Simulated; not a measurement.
Results at the PBE0-D4/def2-TZVP geometry: HOMO energy (PBE0/def2-TZVPP) -7.08 eV; LUMO energy (B3LYP/def2-TZVPP) -0.48 eV; size of the dipole moment (B3LYP/def2-TZVPP) 1.40 D.

Each molecule was computed in one conformer, which needn't be the lowest.

(1) Which molecule gave them?
A. `[CH3][GaH][GeH2][C]#N`
B. `C=COB(C)S`
C. `[CH3][Al]1[SiH2]N[C]1=N`
D. `CBCC(O)=S`

## Answers

(1) B. The others give `[CH3][GaH][GeH2][C]#N`: -7.87, -2.51, 4.27; `[CH3][Al]1[SiH2]N[C]1=N`: -6.31, -2.07, 3.35; `CBCC(O)=S`: -6.32, -1.71, 4.75.

B3LYP here is the variant with VWN-RPA as its local correlation; programs differ in this.

Wall times of runs on species here: PBE0-D4/def2-TZVP relaxation (4 runs), 16 s to 2.3 min each. They ran on 2 to 4 threads of various AMD EPYC, Arm Neoverse and Intel Xeon processors, plus one NVIDIA H100 GPU for one of the runs. Shared hosts and GPUs; development build.
